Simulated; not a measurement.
Problem. Coulomb parameter of the 4f shell of the europium ion Eu2+ in the model configuration [Xe] 4f6 6p1, as a second difference U = [E(n + 1) + E(n - 1) - 2 E(n)] / (1)^2 with all orbitals relaxed. "Bare": the charge of the atom changes with n. "Screened": the 6p shell takes up the change at fixed total charge, which measures U(4f,4f) + U(6p,6p) - 2 U(4f,6p). Method: scalar-relativistic Kohn-Sham, r2SCAN, spin-unpolarised, spherical densities, finite nucleus; meta-GGA in the generalised Kohn-Sham scheme; Fermi nuclear charge, rms radius 5.1115 fm; computed with a radial shooting solver on a logarithmic mesh with Libxc functionals. Estimate both.

Solution. U(bare) = 17.269 eV, U(screened by 6p) = 8.316 eV, against the Slater integral F0(4f,4f) = 28.819 eV with frozen orbitals.

Run times: 5 timed runs behind this needed 0.13 to 0.14 s of wall time each (median 0.14 s), on one thread (processor not recorded).
